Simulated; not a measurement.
Reactions of C2H3ClF2Si, SMILES `C=C[Si](F)(F)Cl`.

Gas-phase electronic energies from the program, PBE0-D4/def2-TZVP geometries. CBS: MP2 limit from def2 TZ/QZ plus the TZ coupled-cluster correction, frozen cores. This one scheme is used for every species, atoms too. DFT in def2-TZVPP. Open shells (•) are unrestricted, without spin–orbit coupling. Spin–orbit coupling would lower the free atoms: a little for F. def2 core potentials past Kr. Bonds to Ge, I, Se are less sure, by a few kJ/mol each and by 10 to 20 or more in all where they break to atoms, as the def2 sets lack core-valence functions. Scalar relativity is left out up to krypton. Each species was taken in one conformer, which may not be the lowest.

| reaction | PBE-D4 (kJ/mol) | CCSD(T)/CBS(def2) (kJ/mol) |
| --- | --- | --- |
| `C=C[Si](F)(F)Cl` + NH₃ → `N[Si](F)(F)Cl` + `C=C` | -50 | -58 |
| `C=C[Si](F)(F)Cl` + SiH₄ → `C=C[Si](F)(F)[SiH3]` + HCl | 102 | 118 |
| `C=C[Si](F)(F)Cl` + `OBCCl` → `OB[Si](F)(F)Cl` + `C=CCCl` | 71 | 80 |
| `C=C[Si](F)(F)Cl` → F• + `C=C[Si](F)Cl`• | 661 | 686 |
| `C=C[Si](F)(F)Cl` → `F[Si]F` + `C=CCl` | 293 | 316 |
| `C=C[Si](F)(F)Cl` + HI → `F[Si](F)(Cl)I` + `C=C` | -59 | -60 |
| `C=C[Si](F)(F)Cl` + H₂ → `C=C[SiH](F)F` + HCl | 89 | 87 |
| `C=C[Si](F)(F)Cl` + HCl → `C=C[Si](F)(Cl)Cl` + H–F | 42 | 49 |
| `C=C[Si](F)(F)Cl` + `N=C[SeH]` → `C=C/N=C\[SeH]` + `F[SiH](F)Cl` | 28 | 39 |
| `C=C[Si](F)(F)Cl` + `[SH][GeH2][Cl]` → `F[Si](F)(Cl)[S][GeH2][Cl]` + `C=C` | -50 | -48 |

Largest T1 diagnostic: 0.022, for `C=C[Si](F)Cl`•.

Wall times of runs on species here (2 to 12 atoms): PBE-D4/def2-TZVPP single point (24 runs), 0.1 to 4.1 s each on 2 to 4 threads, plus one NVIDIA H100 GPU for 2 of the runs; PBE0-D4/def2-TZVP vibrational analysis (20 runs), 0.15 s to 3.5 min each on 2 to 4 threads. They ran on various AMD EPYC, Arm Neoverse and Intel Xeon processors (where recorded). Some hosts and some GPUs were shared, so the times are rough. The program was a development build.
